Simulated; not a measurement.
Results of a calculation; reference values are marked as such.
Bk82+, 15 electrons, occupied as [Ne] 3s2 3p3. Code: a radial shooting solver on a logarithmic mesh with Libxc functionals. Model: scalar-relativistic Kohn-Sham, r2SCAN, spin-polarised, spherical densities, finite nucleus; open shells are filled with parallel spins first (spin-orbit coupling, left out, can overturn this in heavy ions); meta-GGA in the generalised Kohn-Sham scheme; Fermi nuclear charge, rms radius 5.82 fm (estimated from 0.836 A^(1/3) + 0.57 fm).

Local quantities along the radius. ELF = 1/(1 + alpha^2) is the electron localisation function; alpha = (tau - tau_W)/tau_unif compares the Pauli kinetic energy density with that of the uniform gas (summed over spins). tau is taken from the large components.

r (bohr)	ELF	alpha
0.0008839	1.000	0.01664
0.001088	1.000	0.01856
0.001351	1.000	0.02119
0.001676	0.999	0.02477
0.002064	0.999	0.02956
0.002562	0.999	0.03669
0.003179	0.998	0.04741
0.003914	0.996	0.06346
0.004858	0.992	0.09074
0.006029	0.981	0.1383
0.007423	0.953	0.2213
0.009213	0.872	0.3832
0.01143	0.684	0.6798
0.01408	0.451	1.103
0.01747	0.326	1.437
0.02169	0.379	1.281
0.0267	0.570	0.8688
0.03314	0.760	0.5624
0.04113	0.836	0.4428
0.05063	0.799	0.5009
0.06284	0.525	0.9505
0.07799	0.208	1.953
0.09603	0.314	1.479
0.1192	0.750	0.5778
0.1479	0.888	0.3559
0.1821	0.845	0.4285
0.226	0.567	0.8731
0.2805	0.107	2.896
0.3454	0.004	15.35
0.4286	0.000	163.6

On this mesh the ELF has minima near r = 0.017, 0.087 bohr, which separate the shells, and maxima near 0.041 (0.84), 0.15 (0.89).

Run time: the run behind this needed 0.14 s of wall time on one thread of Arm Neoverse N1. The host was shared with other jobs.
